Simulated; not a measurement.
Two members of one family (Series GaMe2X), computed with an electronic-structure code in the gas phase. The two geometries come from different levels. Binding counts from free atoms in the multiplicity of their measured ground term, without zero-point energy. A dash marks a value that wasn't run or was left out as unsound. The structures are stationary points that may keep the symmetry of their start.

First: GaMe2(PH2) (singlet, charge 0, PBE0-D4/def2-SVP geometry).

```csv
atom,x (Å),y (Å),z (Å)
Ga1,-0.064,-0.130,0.045
C2,1.363,-0.278,-1.307
H3,0.955,-0.179,-2.325
H4,1.824,-1.279,-1.244
H5,2.155,0.472,-1.168
C6,0.119,1.010,1.642
H7,0.299,2.055,1.341
H8,0.999,0.690,2.227
H9,-0.763,0.983,2.298
P10,-1.926,-1.515,-0.161
H11,-2.872,-0.515,0.220
H12,-2.089,-1.313,-1.566
```

| level | HOMO (eV) | LUMO (eV) | gap (eV) | vertical IE (eV) | vertical triplet (eV) | binding per atom (eV) |
| --- | --- | --- | --- | --- | --- | --- |
| PBE-D4/def2-SVP | -5.64 | -1.60 | 4.04 | – | – | 3.44 |
| PBE-D4/def2-TZVP | -5.75 | -1.70 | 4.05 | 8.60 | 3.97 | 3.44 |
| r2SCAN-D4/def2-TZVP | -5.98 | -1.47 | 4.50 | 8.63 | 3.95 | 3.42 |
| PBE0-D4/def2-SVP | -6.72 | -0.84 | 5.88 | – | – | 3.42 |
| PBE0-D4/def2-TZVP | -6.79 | -0.92 | 5.88 | 8.73 | 4.13 | 3.41 |

Second: GaMe2(AsH2) (singlet, charge 0, PBE-D4/def2-SVP geometry).

Cartesian coordinates in Å:
```
Ga -0.1184 -0.1216 0.0201
C 1.5965 -0.7687 -0.7480
H 1.5649 -1.8727 -0.8659
H 2.4691 -0.5027 -0.1205
H 1.7427 -0.3412 -1.7612
C -0.1777 0.8665 1.7430
H -1.1960 1.2041 2.0166
H 0.4919 1.7510 1.6928
H 0.2110 0.2141 2.5535
As -2.2148 -0.7223 -1.1008
H -2.7498 0.7138 -0.9409
H -1.6195 -0.4203 -2.4888
```

What does the change do? Estimate second minus first.


```tsv
level	Δ HOMO (eV)	Δ LUMO (eV)	Δ gap (eV)	Δ vertical IE (eV)	Δ vertical triplet (eV)	Δ binding per atom (eV)
PBE-D4/def2-SVP	0.03	-0.09	-0.12	–	–	-0.06
PBE-D4/def2-TZVP	0.06	-0.07	-0.12	-0.13	-0.09	-0.07
r2SCAN-D4/def2-TZVP	0.04	-0.07	-0.11	–	-0.06	-0.06
PBE0-D4/def2-SVP	0.07	-0.10	-0.16	–	–	-0.06
PBE0-D4/def2-TZVP	0.09	-0.07	-0.17	-0.12	-0.09	-0.07
```

Wall-clock times with 12 atoms in the input: PBE-D4/def2-SVP single point (2 runs), 0.95 to 1.5 s each on 2 to 4 threads; PBE0-D4/def2-SVP single point (2 runs), 1.4 to 2.6 s each on 2 to 4 threads; PBE-D4/def2-TZVP single point (6 runs), 2 to 5.5 s each on 2 to 4 threads; PBE0-D4/def2-TZVP single point (6 runs), 2.6 to 12 s each on 2 to 4 threads; r2SCAN-D4/def2-TZVP single point (5 runs), 3.5 to 12 s each on 2 to 4 threads; PBE0-D4/def2-SVP relaxation, 24 s on 4 threads; PBE-D4/def2-SVP relaxation, 32 s on 2 threads. They ran on AMD EPYC 7R13 or Arm Neoverse V2. This isn't a like-for-like benchmark. The hosts were shared, and the program was a development build.
